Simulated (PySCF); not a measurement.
Constitutional and geometric isomers with formula CH8Si3. All species are isolated molecules in the gas phase. One relaxed conformer stands for each flexible species; it need not be the lowest. Strings in code marks are SMILES.

Calculation: PBE-D3(BJ)/def2-TZVP // PBE0-D3(BJ)/def2-TZVP in PySCF 2.14.0. All candidates: neutral, multiplicity 1. Delta-SCF ions had no search for a lower state. Excitations are Tamm–Dancoff values on a coarser integration grid. The basis has no diffuse functions, so Rydberg states are missing or too high.

```
Item                                           Value
-------------------------------------------  -------
brightest of the four lowest singlets (TDA)  4.24 eV
T1 excitation (TDA)                          1.71 eV
vertical ionisation energy (Delta-SCF)       7.60 eV
```

Question: Which member has these values?
A) `[SiH2]=C([SiH3])[SiH3]`
B) `[SiH3][Si@@H]1C[SiH2]1`
C) `C/[SiH]=[SiH]\[SiH3]`
D) `[SiH2]=[SiH]C[SiH3]` (Si–Si–C–Si torsion 71°)

Answer: D, `[SiH2]=[SiH]C[SiH3]` (Si–Si–C–Si torsion 71°). The others give `[SiH3][Si@@H]1C[SiH2]1`: 5.14 eV, 3.91 eV, 8.40 eV; `[SiH2]=C([SiH3])[SiH3]`: 4.72 eV, 2.70 eV, 8.75 eV; `C/[SiH]=[SiH]\[SiH3]`: 4.17 eV, 1.88 eV, 7.48 eV
